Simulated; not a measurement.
Relaxation of a periodic cell of 34 atoms, H₂₂CO₁₁ (contents 10 H2O + 1 H2CO, density as packed 1.07 g/cm³ with natural masses), to a largest force component of 0.3 eV/Å in at most 15 steps.

Method: DFT PBE-D3(BJ), scalar-relativistic, plane waves, PAW. Settings: accuracy low, cutoff 420 eV, k mesh 1x1x1, fermi-dirac smearing 0.02 eV, no spin polarisation.

```xyz
34
Lattice="6.8746 0.0000 0.0000 0.0000 6.8746 0.0000 0.0000 0.0000 6.8746" Properties=species:S:1:pos:R:3:forces:R:3
O 3.001 4.400 4.452 0.21 -0.02 0.98
H 2.729 3.471 4.484 -0.07 -0.03 -0.28
H 3.854 4.378 3.994 -0.04 -0.15 -0.27
O 3.179 0.899 6.329 0.43 -0.28 -0.22
H 2.847 0.808 5.423 -0.36 -0.26 -0.29
H 4.140 0.813 6.236 0.12 0.31 0.10
O 3.223 5.312 1.924 -0.09 0.05 -0.35
H 3.076 4.975 1.028 0.00 0.08 -0.15
H 3.446 6.245 1.790 -0.09 0.01 -0.21
O 5.072 0.493 3.001 -0.43 0.42 0.64
H 4.789 0.434 2.076 0.33 0.40 0.09
H 4.407 -0.019 3.483 -0.17 -0.04 -0.09
O 6.538 6.813 5.920 -2.20 -2.72 -2.08
H 5.728 6.965 5.411 -0.19 0.12 -0.57
H 6.978 6.089 5.451 0.00 -0.51 -0.26
O 4.655 3.128 0.355 -0.02 0.29 -0.19
H 4.930 3.974 0.737 0.16 -0.15 0.23
H 3.970 3.370 -0.285 0.02 0.07 -0.49
O 6.606 5.663 1.960 0.08 -0.61 -0.24
H 6.130 5.463 1.141 0.17 0.06 -0.15
H 7.341 5.033 1.965 -0.11 -0.66 0.04
O 0.358 2.949 3.601 -0.11 0.43 0.07
H 0.178 3.265 4.499 -0.13 -0.26 0.20
H 1.091 2.327 3.715 0.01 -0.20 -0.33
O 2.447 2.229 1.758 0.12 0.29 0.81
H 2.552 2.894 1.061 0.16 -0.38 0.10
H 2.484 1.385 1.284 0.33 0.37 -0.13
O 1.548 7.002 3.337 0.31 0.28 0.90
H 1.651 6.297 2.680 0.19 -0.16 0.23
H 0.623 6.929 3.614 -0.16 0.17 -0.27
O 0.224 1.950 -0.236 0.97 1.09 0.66
C 0.616 1.055 0.496 0.01 1.64 1.06
H 0.585 1.140 1.596 -0.57 0.00 -0.19
H 1.023 0.109 0.100 1.13 0.34 0.66
```

Problem. Where does it end, and by what steps?

Solution. It did not converge within its limit. Limits of this set-up: coarse k mesh, low accuracy level. After 14 steps the energy has fallen by 6.698 eV; H11 moved furthest, 1.71 Å.

| step | energy less start (eV) | largest force component (eV/Å) | accepted |
| --- | --- | --- | --- |
| 0 | 0.0000 | 2.716 | yes |
| 1 | -1.8382 | 1.474 | yes |
| 2 | -2.7943 | 2.949 | yes |
| 3 | -3.7343 | 1.758 | yes |
| 4 | -4.4359 | 1.573 | yes |
| 5 | -4.9423 | 1.839 | yes |
| 6 | -5.3934 | 1.411 | yes |
| 7 | -5.7525 | 1.213 | yes |
| 8 | -5.9872 | 0.830 | yes |
| 9 | -6.1554 | 0.970 | yes |
| 10 | -6.2948 | 0.890 | yes |
| 11 | -6.2951 | 1.483 | yes |
| 12 | -6.4925 | 0.756 | yes |
| 13 | -6.6187 | 0.660 | yes |
| 14 | -6.6979 | 0.608 | yes |

```xyz
34
Lattice="6.8746 0.0000 0.0000 0.0000 6.8746 0.0000 0.0000 0.0000 6.8746" Properties=species:S:1:pos:R:3
O 3.238 4.548 5.056
H 2.407 4.151 4.648
H 3.923 4.480 4.371
O 3.626 0.841 6.411
H 3.892 0.610 5.486
H 3.997 1.732 6.576
O 3.313 6.168 1.728
H 3.454 5.230 1.451
H 3.491 6.675 0.884
O 4.704 0.208 3.924
H 5.465 0.755 3.618
H 4.260 -0.135 3.099
O 6.582 5.846 5.826
H 5.735 6.138 5.433
H 7.179 5.903 5.044
O 3.953 3.622 0.563
H 4.888 3.850 0.790
H 3.752 3.959 -0.365
O 6.354 4.684 1.483
H 6.676 4.968 0.591
H 6.996 4.051 1.862
O 1.033 3.484 3.968
H 0.598 2.970 4.699
H 1.439 2.825 3.342
O 2.109 2.202 1.925
H 2.851 2.652 1.440
H 2.308 1.252 1.935
O 0.767 6.563 3.238
H 1.659 6.319 2.912
H 0.184 5.963 2.708
O -0.215 2.290 -0.749
C 0.314 1.416 -0.056
H -0.202 1.064 0.868
H 1.290 0.954 -0.328
```

Time of the run: 46 s on 1 thread of Arm Neoverse V1, with other jobs on the host, peak memory 0.39 GiB.
